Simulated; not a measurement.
Species: Np3+. Configuration: [Rn] 5f2 6f2 (not the ground configuration).

All-electron calculation, scalar-relativistic Kohn-Sham, LDA (Slater exchange, Perdew-Wang correlation), spin-polarised, spherical densities, finite nucleus; open shells are filled with parallel spins first (spin-orbit coupling, left out, can overturn this in heavy ions); Fermi nuclear charge, rms radius 5.7436 fm. Program: a radial shooting solver on a logarithmic mesh with Libxc functionals.

Energy parts (eV):
total: -781810.26
kinetic: 922063.88
electron-nucleus: -1978079.85
Hartree: 286865.12
exchange-correlation: -12659.40

Orbitals (lengths in bohr, moments of r in powers of bohr; <r^-3> diverges for s and p1/2; r(max) is where P^2 peaks; r(90%) holds 90 % of the orbital's charge):
| orbital | occ. | eigenvalue (eV) | <1/r> | <r^-3> | r(90%) | r(max) |
|---|---|---|---|---|---|---|
| 1s down | 1 | -118979.2 | 124.9 | - | 0.0249 | 0.007980 |
| 1s up | 1 | -118979.2 | 124.9 | - | 0.0249 | 0.007980 |
| 2s up | 1 | -22378.29 | 29.45 | - | 0.0882 | 0.04755 |
| 2s down | 1 | -22378.28 | 29.45 | - | 0.0882 | 0.04755 |
| 2p up | 3 | -18551.20 | 24.48 | 49690 | 0.0862 | 0.04072 |
| 2p down | 3 | -18551.19 | 24.48 | 49690 | 0.0862 | 0.04072 |
| 3s up | 1 | -5703.802 | 10.85 | - | 0.214 | 0.1347 |
| 3s down | 1 | -5703.560 | 10.85 | - | 0.214 | 0.1347 |
| 3p up | 3 | -4643.723 | 9.454 | 12100 | 0.224 | 0.1376 |
| 3p down | 3 | -4643.473 | 9.454 | 12100 | 0.224 | 0.1376 |
| 3d up | 5 | -3734.327 | 8.763 | 1333 | 0.211 | 0.1125 |
| 3d down | 5 | -3734.126 | 8.763 | 1333 | 0.211 | 0.1125 |
| 4s up | 1 | -1494.721 | 4.742 | - | 0.450 | 0.2996 |
| 4s down | 1 | -1494.541 | 4.741 | - | 0.450 | 0.2996 |
| 4p up | 3 | -1148.255 | 4.161 | 3202 | 0.490 | 0.3206 |
| 4p down | 3 | -1148.087 | 4.161 | 3202 | 0.490 | 0.3206 |
| 4d up | 5 | -803.6073 | 3.760 | 322.2 | 0.521 | 0.3235 |
| 4d down | 5 | -803.4241 | 3.760 | 322.2 | 0.521 | 0.3235 |
| 4f up | 7 | -440.0781 | 3.419 | 72.35 | 0.537 | 0.2800 |
| 4f down | 7 | -439.8197 | 3.419 | 72.35 | 0.537 | 0.2800 |
| 5s up | 1 | -368.1789 | 2.152 | - | 0.920 | 0.6202 |
| 5s down | 1 | -367.3442 | 2.155 | - | 0.919 | 0.6199 |
| 5p up | 3 | -259.8005 | 1.857 | 775.4 | 1.04 | 0.6894 |
| 5p down | 3 | -258.7499 | 1.859 | 778.1 | 1.04 | 0.6888 |
| 5d up | 5 | -146.6180 | 1.549 | 64.40 | 1.24 | 0.7772 |
| 5d down | 5 | -145.3706 | 1.552 | 64.66 | 1.24 | 0.7762 |
| 6s up | 1 | -88.0206 | 0.9545 | - | 1.96 | 1.295 |
| 6s down | 1 | -86.8262 | 0.9517 | - | 1.96 | 1.296 |
| 6p up | 3 | -59.5156 | 0.7848 | 149.2 | 2.35 | 1.520 |
| 6p down | 3 | -58.4955 | 0.7827 | 147.9 | 2.35 | 1.523 |
| 5f up | 2 | -43.2859 | 1.063 | 7.608 | 1.89 | 0.9879 |
| 5f down | 0 | -41.9914 | 1.061 | 7.588 | 1.90 | 0.9872 |
| 6d up | 0 | -31.6573 | 0.5707 | 8.896 | 3.24 | 1.980 |
| 6d down | 0 | -30.6546 | 0.5741 | 9.005 | 3.21 | 1.977 |
| 7s up | 0 | -28.8623 | 0.4317 | - | 4.15 | 2.789 |
| 7s down | 0 | -27.5373 | 0.4361 | - | 4.13 | 2.769 |
| 7p up | 0 | -21.5269 | 0.3548 | 32.07 | 5.01 | 3.398 |
| 7p down | 0 | -20.0903 | 0.3541 | 32.09 | 5.06 | 3.388 |
| 6f up | 2 | -13.3898 | 0.3125 | 0.6677 | 5.81 | 3.641 |
| 6f down | 0 | -12.0766 | 0.3071 | 0.6574 | 6.05 | 3.658 |
| 7f up | 0 | -7.0922 | 0.1849 | 0.3175 | 10.5 | 7.472 |
| 7f down | 0 | -6.6938 | 0.1763 | 0.2935 | 11.0 | 7.866 |

The highest occupied level is 6f up at -13.390 eV. The configuration is held as typed, so some empty levels lie below it. The spin density at the nucleus is -9.97 e/bohr^3 (1s 0.05, 2s -1.07, 3s -4.81, 4s 3.61, 5s -21.26, 6s 13.52).

Run on one thread of a shared host, so times are rough (Arm Neoverse N1): 0.47 s of CPU time, 0.47 s wall, 15 iterations on 2297 mesh points.
